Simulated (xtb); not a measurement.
C$_{2}$H$_{4}$N, charge -1, singlet, at a GFN2-xTB geometry. Base run: GFN1-xTB (xtb).

xtb was given this input:
```
$ xtb mol.xyz --gfn 1 --chrg -1 --json

# file mol.xyz
7

C      0.00053708    -0.29763305     0.73739135
N      0.02207973     0.89812000    -0.00210434
C     -0.01524667    -0.30069722    -0.73598944
H     -0.91663414    -0.64909318     1.27941084
H     -0.94380325    -0.65436763    -1.25676992
H      0.91065294    -0.69406156     1.25992935
H      0.88348383    -0.69933602    -1.27625141
```

Variants of this job, named by their change:

```csv
change,ΔE vs base (kJ/mol),HOMO-LUMO gap (eV),G_solv (kcal/mol),SCF cycles
base,0.00,4.53,-,8
etemp = 3000,-0.02,4.53,-,8
gbsa = methanol,-281.9,4.98,-68.28,8
alpb = thf,-225.8,4.74,-54.22,8
alpb = ether,-203.0,4.73,-48.71,8
etemp = 1000,0.00,4.53,-,8
etemp = 10000,-32.2,5.01,-,8
```

ALPB and GBSA are two models with their own fitted parameters for each solvent, which aren't always the measured dielectric constant.
